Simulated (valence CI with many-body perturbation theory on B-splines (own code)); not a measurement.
## Ra81+: electric-dipole lines

Level of theory: relativistic CI+MBPT: five valence electrons over a frozen Dirac-Fock core [He], radial functions for each j: 9 s, 9 p, 8 d, 6 f, 3 g, 1 h, with the one-electron correlation potential Σ1 (screened to all orders), the two-electron term Σ2, the three-electron term Σ3, Breit, model QED; selected single and double excitations, second order for the rest (own B-spline code, finite nucleus).

The last digits are not significant, and no measured levels were compared; by estimate large intervals hold to a few tenths of a per cent, small ones and those within an open d or f shell to about a per cent. Among the levels kept, up to 1200 cm⁻¹ of a level comes from second order outside the variational space, and about a tenth of that is noise between levels of different J, which matters for small intervals.

Lines 151 to 200 of 256 in falling wavelength, among levels below 1285.1 Ry, chosen from the strongest by gf and those to the six lowest levels. Wavelengths and rates use the calculated energies. Electric multipoles are in the length gauge, E1 and E2 with the static RPA response of the core. Weak lines are less certain than strong ones. Lines between different terms over intervals too small for the method are left out, as are lines whose strength nearly cancels. The highest levels of a list are the least certain.

Levels are named by their leading jj configuration (3d3/2^4 stands for four electrons in 3d with j = 3/2), which in mixed levels can hold well under half, so a name can repeat and another be missing. Letters in brackets count levels of one name in rising energy.

```tsv
λ vac (nm)	Upper	Lower	A (s⁻¹)	S (a.u.) with core polarisation	S without
0.09602	(2s^2 2p1/2 2p3/2 3p3/2) J=1/2 [a]	(2s 2p1/2^2 2p3/2^2) J=1/2	8.18e+11	7.15e-07	7.15e-07
0.09598	(2s^2 2p1/2 2p3/2 3p3/2) J=3/2 [a]	(2s 2p1/2^2 2p3/2^2) J=1/2	9.28e+10	1.62e-07	1.62e-07
0.09573	(2s^2 2p1/2 2p3/2 3p3/2) J=3/2 [b]	(2s 2p1/2^2 2p3/2^2) J=1/2	1.57e+11	2.72e-07	2.71e-07
0.09559	(2s 2p1/2^2 2p3/2 3p1/2) J=5/2	(2s^2 2p1/2 2p3/2^2) J=5/2	1.79e+11	4.63e-07	4.62e-07
0.09559	(2s 2p1/2^2 2p3/2 3p1/2) J=3/2 [a]	(2s^2 2p1/2 2p3/2^2) J=5/2	5.69e+10	9.82e-08	9.80e-08
0.09544	(2s^2 2p1/2 2p3/2 3p3/2) J=1/2 [b]	(2s 2p1/2^2 2p3/2^2) J=1/2	2.32e+11	1.99e-07	1.99e-07
0.09543	(2s 2p1/2^2 2p3/2 3p1/2) J=5/2	(2s^2 2p1/2 2p3/2^2) J=3/2	2.66e+10	6.84e-08	6.82e-08
0.09543	(2s 2p1/2^2 2p3/2 3p1/2) J=3/2 [a]	(2s^2 2p1/2 2p3/2^2) J=3/2	1.19e+12	2.04e-06	2.04e-06
0.09530	(2s 2p1/2^2 2p3/2 3p1/2) J=1/2	(2s^2 2p1/2 2p3/2^2) J=1/2	1.08e+11	9.26e-08	9.26e-08
0.09530	(2s 2p1/2^2 2p3/2 3p1/2) J=3/2 [b]	(2s^2 2p1/2 2p3/2^2) J=1/2	2.83e+11	4.84e-07	4.84e-07
0.09505	(2s^2 2p1/2 2p3/2 3p3/2) J=5/2 [a]	(2s 2p1/2^2 2p3/2^2) J=5/2	6.81e+11	1.73e-06	1.73e-06
0.09498	(2s^2 2p1/2 2p3/2 3p3/2) J=3/2 [a]	(2s 2p1/2^2 2p3/2^2) J=5/2	2.96e+11	5.00e-07	5.00e-07
0.09494	(2s^2 2p1/2 2p3/2 3p3/2) J=7/2	(2s 2p1/2^2 2p3/2^2) J=5/2	3.84e+10	1.30e-07	1.30e-07
0.09477	(2s 2p1/2^2 2p3/2 3p1/2) J=3/2 [b]	(2s^2 2p1/2 2p3/2^2) J=5/2	5.45e+11	9.16e-07	9.15e-07
0.09473	(2s^2 2p1/2 2p3/2 3p3/2) J=3/2 [b]	(2s 2p1/2^2 2p3/2^2) J=5/2	1.04e+11	1.75e-07	1.75e-07
0.09467	(2s^2 2p1/2 2p3/2 3p3/2) J=5/2 [b]	(2s 2p1/2^2 2p3/2^2) J=5/2	1.40e+11	3.51e-07	3.51e-07
0.09462	(2s 2p1/2^2 2p3/2 3p1/2) J=1/2	(2s^2 2p1/2 2p3/2^2) J=3/2	1.84e+11	1.54e-07	1.53e-07
0.09461	(2s 2p1/2^2 2p3/2 3p1/2) J=3/2 [b]	(2s^2 2p1/2 2p3/2^2) J=3/2	3.99e+11	6.68e-07	6.67e-07
0.09215	(2s 2p1/2^2 2p3/2 3d3/2) J=3/2 [a]	(2s 2p1/2^2 2p3/2^2) J=1/2	1.96e+14	3.03e-04	3.03e-04
0.09209	(2s 2p1/2^2 2p3/2 3d3/2) J=1/2 [a]	(2s 2p1/2^2 2p3/2^2) J=1/2	1.13e+14	8.70e-05	8.70e-05
0.09156	(2s^2 2p1/2 2p3/2 3d3/2) J=3/2 [a]	(2s^2 2p1/2 2p3/2^2) J=1/2	1.19e+14	1.80e-04	1.80e-04
0.09150	(2s^2 2p1/2 2p3/2 3d3/2) J=1/2 [a]	(2s^2 2p1/2 2p3/2^2) J=1/2	1.72e+14	1.30e-04	1.30e-04
0.09143	(2s 2p1/2^2 2p3/2 3d3/2) J=3/2 [b]	(2s 2p1/2^2 2p3/2^2) J=3/2	2.39e+14	3.61e-04	3.61e-04
0.09142	(2s 2p1/2^2 2p3/2 3d3/2) J=3/2 [b]	(2s 2p1/2^2 2p3/2^2) J=1/2	6.20e+13	9.36e-05	9.36e-05
0.09141	(2s 2p1/2^2 2p3/2 3d3/2) J=5/2 [b]	(2s 2p1/2^2 2p3/2^2) J=3/2	8.04e+13	1.82e-04	1.82e-04
0.09132	(2s 2p1/2^2 2p3/2 3d3/2) J=1/2 [b]	(2s 2p1/2^2 2p3/2^2) J=3/2	2.94e+14	2.21e-04	2.21e-04
0.09131	(2s 2p1/2^2 2p3/2 3d3/2) J=1/2 [b]	(2s 2p1/2^2 2p3/2^2) J=1/2	2.78e+14	2.09e-04	2.09e-04
0.09129	(2s^2 2p1/2 2p3/2 3d3/2) J=3/2 [b]	(2s^2 2p1/2 2p3/2^2) J=1/2	1.90e+14	2.86e-04	2.86e-04
0.09127	(2s 2p1/2^2 2p3/2 3d3/2) J=5/2 [a]	(2s 2p1/2^2 2p3/2^2) J=5/2	2.79e+14	6.28e-04	6.28e-04
0.09122	(2s 2p1/2^2 2p3/2 3d3/2) J=3/2 [a]	(2s 2p1/2^2 2p3/2^2) J=5/2	4.85e+14	7.27e-04	7.28e-04
0.09120	(2s 2p1/2^2 2p3/2 3d3/2) J=7/2	(2s 2p1/2^2 2p3/2^2) J=5/2	9.33e+13	2.80e-04	2.80e-04
0.09120	(2s^2 2p1/2 2p3/2 3d3/2) J=1/2 [b]	(2s^2 2p1/2 2p3/2^2) J=1/2	1.32e+14	9.87e-05	9.87e-05
0.09114	(2s^2 2p1/2^2 3d3/2) J=3/2	(2s^2 2p1/2^2 2p3/2) J=3/2	5.27e+14	7.88e-04	7.89e-04
0.09108	(2s^2 2p1/2 2p3/2 3d3/2) J=5/2 [a]	(2s^2 2p1/2 2p3/2^2) J=5/2	2.83e+14	6.33e-04	6.33e-04
0.09108	(2s^2 2p1/2 2p3/2 3d3/2) J=3/2 [a]	(2s^2 2p1/2 2p3/2^2) J=5/2	8.93e+13	1.33e-04	1.33e-04
0.09097	(2s^2 2p1/2 2p3/2 3d3/2) J=7/2	(2s^2 2p1/2 2p3/2^2) J=5/2	1.12e+14	3.34e-04	3.34e-04
0.09093	(2s^2 2p1/2 2p3/2 3d3/2) J=5/2 [a]	(2s^2 2p1/2 2p3/2^2) J=3/2	1.14e+12	2.53e-06	2.53e-06
0.09093	(2s^2 2p1/2 2p3/2 3d3/2) J=3/2 [a]	(2s^2 2p1/2 2p3/2^2) J=3/2	3.37e+14	5.00e-04	5.01e-04
0.09087	(2s^2 2p1/2 2p3/2 3d3/2) J=1/2 [a]	(2s^2 2p1/2 2p3/2^2) J=3/2	3.17e+14	2.35e-04	2.35e-04
0.09085	(2s^2 2p1/2 2p3/2 3d3/2) J=5/2 [b]	(2s^2 2p1/2 2p3/2^2) J=5/2	4.37e+13	9.71e-05	9.71e-05
0.09081	(2s^2 2p1/2 2p3/2 3d3/2) J=3/2 [b]	(2s^2 2p1/2 2p3/2^2) J=5/2	4.48e+14	6.62e-04	6.62e-04
0.09070	(2s^2 2p1/2 2p3/2 3d3/2) J=5/2 [b]	(2s^2 2p1/2 2p3/2^2) J=3/2	1.18e+14	2.60e-04	2.60e-04
0.09066	(2s^2 2p1/2 2p3/2 3d3/2) J=3/2 [b]	(2s^2 2p1/2 2p3/2^2) J=3/2	2.11e+13	3.10e-05	3.11e-05
0.09058	(2s^2 2p1/2 2p3/2 3d3/2) J=1/2 [b]	(2s^2 2p1/2 2p3/2^2) J=3/2	2.60e+14	1.91e-04	1.91e-04
0.09055	(2s 2p1/2^2 2p3/2 3d5/2) J=5/2	(2s 2p1/2^2 2p3/2^2) J=3/2	3.65e+14	8.01e-04	8.02e-04
0.09051	(2s 2p1/2^2 2p3/2 3d3/2) J=3/2 [b]	(2s 2p1/2^2 2p3/2^2) J=5/2	1.01e+14	1.47e-04	1.47e-04
0.09048	(2s 2p1/2^2 2p3/2 3d3/2) J=5/2 [b]	(2s 2p1/2^2 2p3/2^2) J=5/2	9.36e+13	2.05e-04	2.05e-04
0.09043	(2s 2p1/2^2 2p3/2 3d5/2) J=3/2	(2s 2p1/2^2 2p3/2^2) J=3/2	1.19e+15	1.73e-03	1.74e-03
0.09042	(2s 2p1/2^2 2p3/2 3d5/2) J=3/2	(2s 2p1/2^2 2p3/2^2) J=1/2	1.07e+15	1.57e-03	1.57e-03
0.08997	(2s^2 2p1/2 2p3/2 3d5/2) J=3/2 [a]	(2s^2 2p1/2 2p3/2^2) J=1/2	9.60e+13	1.38e-04	1.38e-04
```

Cost: the run behind this needed 2.9 min on one thread of Arm Neoverse V1. The host was shared with other jobs.
